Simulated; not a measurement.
Program: an electronic-structure code.

Input file:

```yaml
crystal:
  periodic: [false, false, false]
  atoms:
    - { symbol: C, position_ang: [-1.977521, -0.759401, -0.588891] }
    - { symbol: C, position_ang: [-0.722617, -0.354995, -0.37141] }
    - { symbol: B, position_ang: [0.30696, -1.445112, 0.10539] }
    - { symbol: C, position_ang: [1.86708, -1.244628, 0.259919] }
    - { symbol: C, position_ang: [-0.324931, 1.090705, -0.60975] }
    - { symbol: C, position_ang: [-0.113677, 1.878391, 0.684536] }
    - { symbol: H, position_ang: [-2.749134, -0.091632, -0.962283] }
    - { symbol: H, position_ang: [-2.282078, -1.782504, -0.40635] }
    - { symbol: H, position_ang: [-0.136237, -2.540339, 0.348796] }
    - { symbol: H, position_ang: [2.159056, -1.469946, 1.292535] }
    - { symbol: H, position_ang: [2.386815, -1.985604, -0.35848] }
    - { symbol: H, position_ang: [2.24771, -0.255425, 0.003963] }
    - { symbol: H, position_ang: [-1.090826, 1.5896, -1.208888] }
    - { symbol: H, position_ang: [0.593515, 1.123936, -1.201674] }
    - { symbol: H, position_ang: [0.660727, 1.427642, 1.308708] }
    - { symbol: H, position_ang: [-1.033006, 1.913083, 1.272539] }
    - { symbol: H, position_ang: [0.189164, 2.905829, 0.47164] }
basis:
  gaussian: { orbitals: def2-SVP }
hamiltonian:
  xc: hf
neb:
  order_check: false
  images: 0
  f_tol: 0.05
  max_iterations: 8
  final_atoms:
    - { symbol: C, position_ang: [-2.16167182, -0.77515407, -0.08486033] }
    - { symbol: C, position_ang: [-0.83965586, -0.4518798, -0.59014328] }
    - { symbol: B, position_ang: [0.15596133, -1.52360864, 0.0723153] }
    - { symbol: C, position_ang: [1.69767073, -1.26853494, 0.2885972] }
    - { symbol: C, position_ang: [-0.37339976, 1.00721908, -0.74226113] }
    - { symbol: C, position_ang: [-0.22106402, 1.7773929, 0.56745382] }
    - { symbol: H, position_ang: [-2.50485137, 0.05447315, 0.55274152] }
    - { symbol: H, position_ang: [-0.701284, -1.00070437, -1.55272342] }
    - { symbol: H, position_ang: [-0.2803113, -2.60813619, 0.33424446] }
    - { symbol: H, position_ang: [1.88271173, -1.29888585, 1.3698362] }
    - { symbol: H, position_ang: [2.27793337, -2.09525113, -0.13114325] }
    - { symbol: H, position_ang: [2.09248671, -0.32860713, -0.09415898] }
    - { symbol: H, position_ang: [-1.08129601, 1.53781623, -1.38533054] }
    - { symbol: H, position_ang: [0.57670917, 1.02205048, -1.28063822] }
    - { symbol: H, position_ang: [0.52538285, 1.32007717, 1.22006869] }
    - { symbol: H, position_ang: [-1.15967217, 1.82733213, 1.12166139] }
    - { symbol: H, position_ang: [0.09535041, 2.80400096, 0.37464057] }
  initial_path:
    images:
      - { positions_ang: [[-1.977521, -0.759401, -0.588891], [-0.722617, -0.354995, -0.37141], [0.30696, -1.445112, 0.10539], [1.86708, -1.244628, 0.259919], [-0.324931, 1.090705, -0.60975], [-0.113677, 1.878391, 0.684536], [-2.749134, -0.091632, -0.962283], [-2.282078, -1.782504, -0.40635], [-0.136237, -2.540339, 0.348796], [2.159056, -1.469946, 1.292535], [2.386815, -1.985604, -0.35848], [2.24771, -0.255425, 0.003963], [-1.090826, 1.5896, -1.208888], [0.593515, 1.123936, -1.201674], [0.660727, 1.427642, 1.308708], [-1.033006, 1.913083, 1.272539], [0.189164, 2.905829, 0.47164]] }
      - { positions_ang: [[-1.99310398, -0.76603464, -0.45900639], [-0.73736498, -0.38484413, -0.31929907], [0.28813437, -1.47517667, 0.15174282], [1.87750135, -1.25932341, 0.25678717], [-0.3228939, 1.0383546, -0.61983925], [-0.14513373, 1.88058523, 0.64594347], [-2.76221034, -0.0679293, -0.81273651], [-2.07233515, -1.55071096, -0.62991288], [-0.13144527, -2.55206425, 0.44795303], [2.21149628, -1.65251425, 1.13959768], [2.32774001, -1.77376064, -0.46051703], [2.21380351, -0.29688473, 0.22631545], [-1.08541929, 1.52090885, -1.25930349], [0.60873734, 1.05089609, -1.1764592], [0.61494647, 1.44403044, 1.30736422], [-1.08261124, 1.94260775, 1.20802806], [0.17115854, 2.90146, 0.39364193]] }
      - { positions_ang: [[-2.00868697, -0.77266827, -0.32912179], [-0.75211297, -0.41469326, -0.26718815], [0.26930873, -1.50524133, 0.19809563], [1.88792271, -1.27401881, 0.25365533], [-0.3208568, 0.98600419, -0.6299285], [-0.17659046, 1.88277946, 0.60735093], [-2.77528669, -0.0442266, -0.66319001], [-1.8625923, -1.31891791, -0.85347577], [-0.12665353, -2.5637895, 0.54711005], [2.26393656, -1.83508249, 0.98666036], [2.26866503, -1.56191729, -0.56255406], [2.17989702, -0.33834445, 0.4486679], [-1.08001258, 1.45221771, -1.30971897], [0.62395969, 0.97785618, -1.15124439], [0.56916595, 1.46041887, 1.30602044], [-1.13221648, 1.97213251, 1.14351713], [0.15315309, 2.897091, 0.31564386]] }
      - { positions_ang: [[-2.02426995, -0.77930191, -0.19923718], [-0.76686095, -0.44454239, -0.21507722], [0.2504831, -1.535306, 0.24444845], [1.89834406, -1.28871422, 0.2505235], [-0.3188197, 0.93365379, -0.64001774], [-0.20804719, 1.88497369, 0.5687584], [-2.78836303, -0.02052391, -0.51364352], [-1.65284944, -1.08712487, -1.07703865], [-0.1218618, -2.57551474, 0.64626708], [2.31637684, -2.01765074, 0.83372304], [2.20959004, -1.35007393, -0.6645911], [2.14599054, -0.37980418, 0.67102036], [-1.07460587, 1.38352656, -1.36013446], [0.63918203, 0.90481627, -1.12602959], [0.52338542, 1.47680731, 1.30467666], [-1.18182172, 2.00165726, 1.07900619], [0.13514763, 2.892722, 0.23764579]] }
      - { positions_ang: [[-2.03985293, -0.78593554, -0.06935257], [-0.78160894, -0.47439151, -0.16296629], [0.23165747, -1.56537066, 0.29080127], [1.90876542, -1.30340962, 0.24739166], [-0.3167826, 0.88130339, -0.65010699], [-0.23950392, 1.88716792, 0.53016587], [-2.80143937, 0.00317879, -0.36409703], [-1.44310659, -0.85533182, -1.30060154], [-0.11707006, -2.58723999, 0.7454241], [2.36881712, -2.20021899, 0.68078572], [2.15051505, -1.13823058, -0.76662813], [2.11208405, -0.4212639, 0.89337281], [-1.06919916, 1.31483541, -1.41054995], [0.65440438, 0.83177635, -1.10081478], [0.47760489, 1.49319574, 1.30333287], [-1.23142697, 2.03118201, 1.01449526], [0.11714217, 2.888353, 0.15964772]] }
      - { positions_ang: [[-2.07030766, -0.78324017, -0.07322951], [-0.79612067, -0.46876359, -0.26976054], [0.21273343, -1.55493016, 0.23617978], [1.85599175, -1.29469095, 0.25769305], [-0.33093689, 0.91278231, -0.67314553], [-0.23489395, 1.85972417, 0.53948785], [-2.72729237, 0.01600238, -0.13488739], [-1.25765094, -0.89167496, -1.36363201], [-0.15788037, -2.59246404, 0.64262919], [2.24729077, -1.9748857, 0.85304834], [2.18236963, -1.37748571, -0.60775691], [2.10718471, -0.39809971, 0.64648986], [-1.07222337, 1.37058062, -1.40424509], [0.63498058, 0.87934489, -1.14577064], [0.48954938, 1.4499161, 1.28251683], [-1.21348827, 1.98021954, 1.04128679], [0.11169423, 2.86726499, 0.21339593]] }
      - { positions_ang: [[-2.10076238, -0.78054481, -0.07710645], [-0.8106324, -0.46313566, -0.37655479], [0.1938094, -1.54448965, 0.18155828], [1.80321807, -1.28597228, 0.26799443], [-0.34509118, 0.94426123, -0.69618406], [-0.23028397, 1.83228041, 0.54880984], [-2.65314537, 0.02882597, 0.09432225], [-1.0721953, -0.92801809, -1.42666248], [-0.19869068, -2.59768809, 0.53983428], [2.12576442, -1.74955242, 1.02531096], [2.21422421, -1.61674085, -0.44888569], [2.10228538, -0.37493551, 0.39960691], [-1.07524759, 1.42632582, -1.39794024], [0.61555677, 0.92691342, -1.1907265], [0.50149387, 1.40663646, 1.26170078], [-1.19554957, 1.92925707, 1.06807832], [0.10624629, 2.84617698, 0.26714414]] }
      - { positions_ang: [[-2.1312171, -0.77784944, -0.08098339], [-0.82514413, -0.45750773, -0.48334904], [0.17488536, -1.53404915, 0.12693679], [1.7504444, -1.27725361, 0.27829582], [-0.35924547, 0.97574016, -0.7192226], [-0.22567399, 1.80483666, 0.55813183], [-2.57899837, 0.04164956, 0.32353189], [-0.88673965, -0.96436123, -1.48969295], [-0.23950099, -2.60291214, 0.43703937], [2.00423807, -1.52421913, 1.19757358], [2.24607879, -1.85599599, -0.29001447], [2.09738605, -0.35177132, 0.15272397], [-1.0782718, 1.48207103, -1.39163539], [0.59613297, 0.97448195, -1.23568236], [0.51343836, 1.36335681, 1.24088474], [-1.17761087, 1.8782946, 1.09486985], [0.10079835, 2.82508897, 0.32089236]] }
      - { positions_ang: [[-2.16167182, -0.77515407, -0.08486033], [-0.83965586, -0.4518798, -0.59014328], [0.15596133, -1.52360864, 0.0723153], [1.69767073, -1.26853494, 0.2885972], [-0.37339976, 1.00721908, -0.74226113], [-0.22106402, 1.7773929, 0.56745382], [-2.50485137, 0.05447315, 0.55274152], [-0.701284, -1.00070437, -1.55272342], [-0.2803113, -2.60813619, 0.33424446], [1.88271173, -1.29888585, 1.3698362], [2.27793337, -2.09525113, -0.13114325], [2.09248671, -0.32860713, -0.09415898], [-1.08129601, 1.53781623, -1.38533054], [0.57670917, 1.02205048, -1.28063822], [0.52538285, 1.32007717, 1.22006869], [-1.15967217, 1.82733213, 1.12166139], [0.09535041, 2.80400096, 0.37464057]] }
```

Launched with:

```bash
$ dft run input.yaml --threads 2 --pin off --max-ram 3072MiB --backend cpu --events-out ev --progress --plain --runs-dir out
```

Does this input run?

The program refused the input.

```
Error: 2 input errors — fix all and re-run
  1. invalid value for `neb.images`: must be ≥ 1; got 0
  2. invalid value for `neb.initial_path`: its number of entries is 9 where neb.images is 0 — a listed band holds both endpoints and every movable image in path order, neb.images + 2 = 2 entries, and is never re-spaced: set neb.images to 7, or list 2 entries
```

Timing: the run behind this (17 atoms in its input) lasted 0.02 s of wall time on 2 threads of Intel Xeon 6975P-C (Granite Rapids), with a peak memory of 0.05 GiB. The host was shared, so the time is rough. The program was a development build.
